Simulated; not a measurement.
# Nudged elastic band run: Cl3FH3NTi

Input file:

```yaml
crystal:
  periodic: [false, false, false]
  atoms:
    - { symbol: Ti, position_ang: [0.058967, 0.27288, -0.282826] }
    - { symbol: F, position_ang: [0.700866, 0.068402, 1.361664] }
    - { symbol: Cl, position_ang: [1.645451, 0.869497, -1.719667] }
    - { symbol: Cl, position_ang: [-1.616397, 1.728747, -0.361914] }
    - { symbol: "N", position_ang: [-0.578102, -1.407213, -0.741655] }
    - { symbol: H, position_ang: [-0.470002, -2.204335, -0.091421] }
    - { symbol: H, position_ang: [-1.047247, -1.687044, -1.612796] }
    - { symbol: Cl, position_ang: [0.416994, -3.030502, 2.272822] }
    - { symbol: H, position_ang: [0.68137, -1.749329, 2.233094] }
basis:
  gaussian: { orbitals: def2-SVP }
hamiltonian:
  xc: blyp
neb:
  order_check: false
  images: 7
  f_tol: 0.05
  max_iterations: 60
  final_atoms:
    - { symbol: Ti, position_ang: [0.44888725, -0.21083696, -0.06342223] }
    - { symbol: F, position_ang: [-1.03754504, -1.19064962, 1.77251601] }
    - { symbol: Cl, position_ang: [1.84700164, 0.29590133, -1.68717556] }
    - { symbol: Cl, position_ang: [-0.68973073, 1.64434422, 0.38148545] }
    - { symbol: "N", position_ang: [-0.56551781, -1.52618926, -0.89946696] }
    - { symbol: H, position_ang: [-0.48602468, -1.83437023, -1.87448777] }
    - { symbol: H, position_ang: [-1.34047972, -1.97866027, -0.39957328] }
    - { symbol: Cl, position_ang: [1.79852298, -0.97772007, 1.64572151] }
    - { symbol: H, position_ang: [-0.18321388, -1.36071615, 2.18170382] }
  initial_path:
    images:
      - { positions_ang: [[0.058967, 0.27288, -0.282826], [0.700866, 0.068402, 1.361664], [1.645451, 0.869497, -1.719667], [-1.616397, 1.728747, -0.361914], [-0.578102, -1.407213, -0.741655], [-0.470002, -2.204335, -0.091421], [-1.047247, -1.687044, -1.612796], [0.416994, -3.030502, 2.272822], [0.68137, -1.749329, 2.233094]] }
      - { positions_ang: [[0.03105946, 0.20552578, -0.20505131], [0.55159327, 0.03408532, 1.57161029], [1.76318073, 0.6920189, -1.51833756], [-1.54444638, 1.77013711, -0.42359171], [-0.67723771, -1.48226467, -0.71885455], [-0.70862537, -2.24722158, -0.05898923], [-1.03528761, -1.74524364, -1.63174031], [0.69105765, -2.78660258, 1.87751294], [0.72060597, -1.57933164, 2.16474244]] }
      - { positions_ang: [[0.00315191, 0.13817156, -0.12727662], [0.40232055, -0.00023137, 1.78155658], [1.88091045, 0.5145408, -1.31700812], [-1.47249576, 1.81152722, -0.48526941], [-0.77637342, -1.55731634, -0.69605411], [-0.94724875, -2.29010816, -0.02655746], [-1.02332822, -1.80344328, -1.65068462], [0.96512129, -2.54270316, 1.48220387], [0.75984193, -1.40933428, 2.09639088]] }
      - { positions_ang: [[-0.02475563, 0.07081734, -0.04950194], [0.25304782, -0.03454805, 1.99150288], [1.99864018, 0.3370627, -1.11567867], [-1.40054513, 1.85291734, -0.54694712], [-0.87550913, -1.63236801, -0.67325366], [-1.18587212, -2.33299474, 0.00587431], [-1.01136882, -1.86164292, -1.66962893], [1.23918494, -2.29880373, 1.08689481], [0.7990779, -1.23933692, 2.02803933]] }
      - { positions_ang: [[-0.05266318, 0.00346313, 0.02827275], [0.1037751, -0.06886473, 2.20144917], [2.11636991, 0.1595846, -0.91434923], [-1.32859451, 1.89430745, -0.60862482], [-0.97464485, -1.70741968, -0.65045322], [-1.42449549, -2.37588132, 0.03830608], [-0.99940943, -1.91984256, -1.68857324], [1.51324859, -2.05490431, 0.69158574], [0.83831387, -1.06933956, 1.95968777]] }
      - { positions_ang: [[0.07272443, -0.0501119, 0.00534901], [-0.18155494, -0.34931095, 2.09421588], [2.04902784, 0.19366378, -1.10755581], [-1.16887857, 1.83181664, -0.36109725], [-0.87236309, -1.66211207, -0.71270665], [-1.18987779, -2.24050355, -0.43989238], [-1.084677, -1.93454699, -1.36632325], [1.58456719, -1.78560825, 0.93011968], [0.58293193, -1.14218371, 2.01519178]] }
      - { positions_ang: [[0.19811203, -0.10368692, -0.01757474], [-0.46688497, -0.62975717, 1.98698259], [1.98168577, 0.22774297, -1.30076239], [-1.00916262, 1.76932583, -0.11356968], [-0.77008133, -1.61680447, -0.77496009], [-0.95526009, -2.10512578, -0.91809085], [-1.16994458, -1.94925142, -1.04407326], [1.65588578, -1.51631219, 1.16865363], [0.32755, -1.21502786, 2.07069579]] }
      - { positions_ang: [[0.32349964, -0.15726194, -0.04049848], [-0.752215, -0.9102034, 1.8797493], [1.9143437, 0.26182215, -1.49396898], [-0.84944667, 1.70683503, 0.13395788], [-0.66779957, -1.57149686, -0.83721352], [-0.72064239, -1.969748, -1.39628931], [-1.25521215, -1.96395584, -0.72182327], [1.72720438, -1.24701613, 1.40718757], [0.07216806, -1.28787201, 2.12619981]] }
      - { positions_ang: [[0.44888725, -0.21083696, -0.06342223], [-1.03754504, -1.19064962, 1.77251601], [1.84700164, 0.29590133, -1.68717556], [-0.68973073, 1.64434422, 0.38148545], [-0.56551781, -1.52618926, -0.89946696], [-0.48602468, -1.83437023, -1.87448777], [-1.34047972, -1.97866027, -0.39957328], [1.79852298, -0.97772007, 1.64572151], [-0.18321388, -1.36071615, 2.18170382]] }
```

Launched with:

```bash
$ dft run input.yaml --threads 4 --pin off --max-ram 5120MiB --backend cpu --events-out ev --progress --plain --runs-dir out
```

Output, in part (warnings, iteration lines, the closing report on the highest movable image, with atoms numbered from 0):

```
NEB end point (image 0): max|allowed force component| = 2.124e-2 eV/Å (the criterion of neb.relax_end_points is 1.000e-2)
NEB end point (image 8): max|allowed force component| = 2.904e-2 eV/Å (the criterion of neb.relax_end_points is 1.000e-2)
NEB iter   1: max|band force component| = 1.712e2 eV/Å  barrier→ = 50.8156 eV  barrier← = 50.4285 eV  Δτ_max = 0.2000 Å  (524 SCF iters)
NEB iter   2: max|band force component| = 4.938e1 eV/Å  barrier→ = 15.9178 eV  barrier← = 15.5307 eV  Δτ_max = 0.1988 Å  (287 SCF iters)
NEB iter   3: max|band force component| = 3.189e1 eV/Å  barrier→ = 10.5642 eV  barrier← = 10.1771 eV  Δτ_max = 0.2000 Å  (265 SCF iters)
NEB iter   4: max|band force component| = 1.546e1 eV/Å  barrier→ = 6.2238 eV  barrier← = 5.8368 eV  Δτ_max = 0.1987 Å  (262 SCF iters)
NEB iter   5: max|band force component| = 7.808e0 eV/Å  barrier→ = 4.2502 eV  barrier← = 3.8632 eV  Δτ_max = 0.1995 Å  (273 SCF iters)
NEB iter   6: max|band force component| = 4.985e0 eV/Å  barrier→ = 3.2629 eV  barrier← = 2.8758 eV  Δτ_max = 0.1973 Å  (262 SCF iters)
NEB iter   7: max|band force component| = 3.941e0 eV/Å  barrier→ = 2.7099 eV  barrier← = 2.3228 eV  Δτ_max = 0.1968 Å  (248 SCF iters)
NEB iter   8: max|band force component| = 3.707e0 eV/Å  barrier→ = 1.7680 eV  barrier← = 1.3810 eV  Δτ_max = 0.2000 Å  (256 SCF iters)
NEB iter   9: max|band force component| = 5.092e0 eV/Å  barrier→ = 1.3885 eV  barrier← = 1.0014 eV  Δτ_max = 0.1030 Å  (259 SCF iters)
NEB iter  10: max|band force component| = 1.482e0 eV/Å  barrier→ = 0.8491 eV  barrier← = 0.4621 eV  Δτ_max = 0.1984 Å  (243 SCF iters)
NEB iter  11: max|band force component| = 1.205e0 eV/Å  barrier→ = 0.7597 eV  barrier← = 0.3727 eV  Δτ_max = 0.1971 Å  (261 SCF iters)
NEB iter  12: max|band force component| = 6.560e-1 eV/Å  barrier→ = 0.7346 eV  barrier← = 0.3476 eV  Δτ_max = 0.1989 Å  (259 SCF iters)
NEB iter  13: max|band force component| = 1.198e0 eV/Å  barrier→ = 0.7260 eV  barrier← = 0.3389 eV  Δτ_max = 0.1008 Å  (257 SCF iters)
NEB iter  14: max|band force component| = 7.198e-1 eV/Å  barrier→ = 0.7003 eV  barrier← = 0.3133 eV  Δτ_max = 0.0995 Å  (234 SCF iters)
NEB iter  15: max|band force component| = 4.479e-1 eV/Å  barrier→ = 0.6813 eV  barrier← = 0.2943 eV  CI = image 4  Δτ_max = 0.0991 Å  (243 SCF iters)
NEB iter  16: max|band force component| = 3.050e-1 eV/Å  barrier→ = 0.6763 eV  barrier← = 0.2893 eV  CI = image 4  Δτ_max = 0.0852 Å  (236 SCF iters)
NEB iter  17: max|band force component| = 8.345e-2 eV/Å  barrier→ = 0.6721 eV  barrier← = 0.2851 eV  CI = image 4  Δτ_max = 0.0870 Å  (237 SCF iters)
NEB iter  18: max|band force component| = 1.184e-1 eV/Å  barrier→ = 0.6686 eV  barrier← = 0.2816 eV  CI = image 4  Δτ_max = 0.0439 Å  (237 SCF iters)
NEB iter  19: max|band force component| = 1.483e-1 eV/Å  barrier→ = 0.6663 eV  barrier← = 0.2792 eV  CI = image 4  Δτ_max = 0.0220 Å  (239 SCF iters)
NEB iter  20: max|band force component| = 5.430e-2 eV/Å  barrier→ = 0.6651 eV  barrier← = 0.2781 eV  CI = image 4  Δτ_max = 0.0436 Å  (240 SCF iters)
NEB iter  21: max|band force component| = 1.576e-1 eV/Å  barrier→ = 0.6635 eV  barrier← = 0.2764 eV  CI = image 4  Δτ_max = 0.0220 Å  (237 SCF iters)
NEB iter  22: max|band force component| = 4.749e-2 eV/Å  barrier→ = 0.6627 eV  barrier← = 0.2756 eV  CI = image 4  Δτ_max = 0.0196 Å  (237 SCF iters)
NEB iter  23: max|band force component| = 4.995e-2 eV/Å  barrier→ = 0.6622 eV  barrier← = 0.2752 eV  CI = image 4  Δτ_max = 0.0000 Å  (231 SCF iters)
Total energy: -64927.29866489 eV, -2386.0342166311 hartree
Atom 0 at     0.178840    -0.301849    -0.003667 Å, force    -0.003086     0.010050     0.004801 eV/Å
Atom 1 at    -0.429236    -0.785496     1.836846 Å, force    -0.015084    -0.003797    -0.009196 eV/Å
Atom 2 at     1.632398    -0.145955    -1.677939 Å, force     0.001060    -0.005255     0.000882 eV/Å
Atom 3 at    -0.793056     1.695460     0.013238 Å, force     0.002640    -0.000995     0.001004 eV/Å
Atom 4 at    -0.961062    -1.562108    -0.749216 Å, force    -0.003566    -0.006372    -0.010225 eV/Å
Atom 5 at    -1.779009    -1.916856    -0.236048 Å, force     0.004823     0.005138     0.003874 eV/Å
Atom 6 at    -0.942238    -1.885451    -1.723165 Å, force    -0.003376     0.000564     0.004871 eV/Å
Atom 7 at     2.140540    -1.149510     1.521144 Å, force    -0.004070     0.006752     0.005621 eV/Å
Atom 8 at     0.744724    -1.087131     2.076108 Å, force     0.020658    -0.006084    -0.001632 eV/Å
Dipole moment:    -0.363372    -0.443806    -0.122077 e Å
```

It converged. The band force fell under the threshold earlier too, but the program's further tests of the path sent the band on. The profile has 2 maxima (images 4, 6) with wells between them (image 5): this band takes more than one step, which may be the mechanism or a detour left from its start path. A vibrational analysis at the climbing image gives one clearly imaginary mode, 358i cm⁻¹: a first-order saddle point. The orbitals stay closed-shell, which can raise the energy where a bond breaks towards radicals; this wasn't checked here.

Final band (atoms are numbered from 1 in the order of the input):

```tsv
image	path coordinate (Å)	energy (kJ/mol)	Ti1–F2 (Å)	Cl8–H9 (Å)	Ti1–Cl8 (Å)
0	0.00	0.0	1.78	1.31	4.19
1	1.32	3.7	1.78	1.31	4.11
2	2.64	10.3	1.77	1.30	4.28
3	3.96	22.6	1.79	1.31	3.70
4	5.29	63.9	2.00	1.50	2.63
5	6.48	37.7	2.60	2.12	2.30
6	7.68	53.5	2.55	2.12	2.30
7	8.88	49.1	2.58	2.11	2.31
8	10.08	37.3	2.56	2.09	2.31
```

The run took 2.7 min on 4 threads of Intel(R) Xeon(R) 6975P-C (Granite Rapids), with other jobs on the host, peak memory 0.25 GiB.
